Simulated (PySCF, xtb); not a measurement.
C4H11N, SMILES C(N)(C)(C)C. The values are those of a single conformer.

Harmonic wavenumbers (cm⁻¹) from GFN2-xTB in xtb at its own minimum, in rising order: 161, 226, 230, 268, 327, 327, 414, 438, 441, 791, 921, 948, 957, 960, 972, 996, 1042, 1094, 1229, 1263, 1312, 1399, 1400, 1419, 1482, 1493, 1493, 1495, 1504, 1512, 1567, 3012, 3018, 3026, 3028, 3035, 3040, 3046, 3050, 3054, 3390, 3418.

Task: What does r2SCAN-D4/def2-SVP run with PySCF 2.14.0 give at its own minimum? (An estimate is asked for; the answer gives what the named calculation found.)

Result: 216, 284, 290, 304, 337, 349, 419, 450, 456, 757, 869, 911, 930, 940, 957, 1001, 1041, 1122, 1230, 1268, 1334, 1366, 1380, 1393, 1443, 1447, 1455, 1467, 1478, 1486, 1634, 3011, 3023, 3029, 3109, 3109, 3117, 3120, 3139, 3143, 3464, 3549. Paired by order, the mean absolute difference is 37 cm⁻¹ and the zero-point energies are 91.8 and 92.7 kcal/mol.
